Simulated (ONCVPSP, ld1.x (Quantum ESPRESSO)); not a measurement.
# Hardness and transferability of assorted potentials

Generated with ld1.x 7.5 (TM, RRKJ, ultrasoft, PAW), atompaw 4.2 or ONCVPSP 4.0.1. The cutoff is in Ry: for ld1.x and atompaw files where the sum of valence levels is converged to 10 mRy in a Bessel basis, for ONCV files where the hardest occupied wave has 1 mHa per electron of residual kinetic energy. The error is the largest all-electron minus pseudo excitation energy over each file’s own four to seven test configurations (ionisations up to +4, promotions, holes and added fractions of an electron), all of which were solved. The labels leave out finer settings (local radius, basis sizes, second energies), which also bear on the numbers. Spin-polarised tests are not counted. The rows are a selection from randomly drawn settings: files with unsolved tests, undetermined cutoffs or missed reference levels are left out.

A true bound ghost makes a file unfit for plane-wave use even where its test errors are small: the radial tests pick states by their node count and pass the ghost by.

```csv
element,potential,cutoff (Ry),largest error (meV),bound ghosts
Ne,"TM, LDA (PZ), fully relativistic, rc 0.50/1.10/1.15 (spd), local smoothed, core correction yes, reference 2s2 2p6",300,+1109,none
P,"ONCV, BLYP, non-relativistic, rc 0.95/0.80/0.80 (spd), local smoothed, core correction yes, reference 2s2 2p6 3s1 3p4, qcut 12.9/17.1/11.6, projectors 2/2/2",240,+5.7,none
Cu,"ONCV, PW91, scalar-relativistic, rc 1.45/0.85/1.55 (spd), local smoothed, core correction yes, reference 3s2 3p6 3d10 4s0.75, qcut 10.2/19.7/11.3, projectors 3/2/2",201,-558,none
Sr,"ONCV, PBE, fully relativistic, rc 2.35/1.55/2.55 (spd), local smoothed, core correction yes, reference 4s2 4p6 5s2, qcut 4.8/3.7/4.2, projectors 3/1/3",83,-2.6,none
Ta,"ONCV, Wu-Cohen, scalar-relativistic, rc 1.65/1.45/2.60 (spd), local smoothed, core correction yes, reference 5s2 5p6 5d3 6s0.5, qcut 8.7/6.4/5.9, projectors 2/2/1",50,+12,none
Rn,"ONCV, PBE, scalar-relativistic, rc 1.75/2.20 (sp), local smoothed, core correction yes, reference 6s2 6p5, qcut 3.5/4.4, projectors 2/3",85,-75,s
```

Fill in the row for Fe: ONCV, LDA (Perdew-Wang 92), fully relativistic, rc 1.25/1.00/1.00 (spd), local d, core correction yes, reference 3s2 3p6 3d6 4s1.75, qcut 9.2/13.9/17.6, projectors 2/1/0.

cutoff 204 Ry, largest error +2.2 meV, bound ghosts: none.

Run times: 7 timed runs behind this took 2.1 to 9.2 s of wall time each (median 4.6 s), on one thread (processor not recorded).
